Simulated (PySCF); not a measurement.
Structure problem from calculated spectra and properties.

Formula: C6H4O4.

* NMR, other nuclei: isotropic shieldings of nuclei other than C and H, by class: -127 (1 O), -96 (1 O), 42 (1 O), 110 (1 O) ppm [GIAO PBE0/pcSseg-1]
* Dipole: 4.95 D [PBE0/pcSseg-1]
* 13C NMR: chemical shifts (computed TMS as zero) by class: 162.0 (1 C), 161.8 (1 C), 154.2 (1 C), 145.1 (1 C), 143.2 (1 C), 123.2 (1 C) ppm [GIAO PBE0/pcSseg-1]
* 1H NMR: chemical shifts (computed TMS as zero) by class: 9.54 (1 H), 8.18 (1 H), 7.39 (1 H), 6.43 (1 H) ppm [GIAO PBE0/pcSseg-1]
* Rotational structure: rotational constants A, B, C: 3.945, 0.827, 0.684 GHz [GFN2-xTB]

Electronic properties: PySCF, gas phase, density fitting. Levels stand in brackets. The structure is a single GFN2-xTB conformer in the gas phase; no vibrational or solvent corrections. NMR classes are plain means over equivalent atoms (diastereotopic ones count apart unless rotation or inversion swaps them), as if these changed places fast.

**Question.** Give a SMILES that accounts for the data.

**Answer.** Numbering: `[O:1]=[CH:2][O:3][c:4]1[cH:5][cH:6][c:7](=[O:8])[o:9][cH:10]1`. Its formula, C6H4O4, gives 5 degrees of unsaturation: 1 ring and 4 π bonds in the structure found (Kekulé form). 6 carbons fall into 6 classes; from least to most shielded: ester carbonyl carbon [C2] (162.0 ppm), ring carbonyl carbon [C7] (161.8 ppm), unsaturated ring CH carbon [C10] (154.2 ppm), unsaturated ring CH carbon [C5] (145.1 ppm), unsaturated ring carbon [C4] (143.2 ppm), unsaturated ring CH carbon [C6] (123.2 ppm). Hydrogen classes from least to most shielded: 1 H on an unsaturated ring CH carbon, C10 (9.54 ppm), 1 H on an ester carbonyl carbon, C2 (8.18 ppm), 1 H on an unsaturated ring CH carbon, C5 (7.39 ppm), 1 H on an unsaturated ring CH carbon, C6 (6.43 ppm). The other shieldings belong to: -127 ppm, ester carbonyl oxygen [O1]; -96 ppm, carbonyl oxygen [O8]; 42 ppm, ring oxygen [O9]; 110 ppm, ester single-bonded oxygen [O3]. The optimised geometry has point group Cs and is an asymmetric top. Structure: `O=COC1=COC(=O)C=C1`. Computed isomers that give other values at the same levels: `CC(=O)Oc1cc(=O)c1=O` (rotational constant A: 3.490 GHz; this holds for the one conformer computed); `O=COc1ccoc(=O)c1` (13C chemical shifts (computed TMS as zero) by class: 167.8 (1 C), 164.0 (1 C), 162.5 (1 C), 161.0 (1 C), 110.5 (1 C), 106.8 (1 C) ppm); `O=C(O)c1cc(=O)cco1` (rotational constant A: 2.859 GHz; this holds for the one conformer computed). The assignments are read from this structure; whether some other isomer fits the data as well wasn't checked.

Conformer computed: `[O:1]=[CH:2][O:3][c:4]1[cH:5][cH:6][c:7](=[O:8])[o:9][cH:10]1`: O1–C2–O3–C4 0°, C2–O3–C4–C5 180°.

Run times: 4 timed runs behind this (inputs of 14 atoms) took 27 s to 4.6 min of wall time each, on one thread of Arm Neoverse V1 or Intel Xeon at 2.5 GHz (where recorded). Some hosts were shared with other jobs.
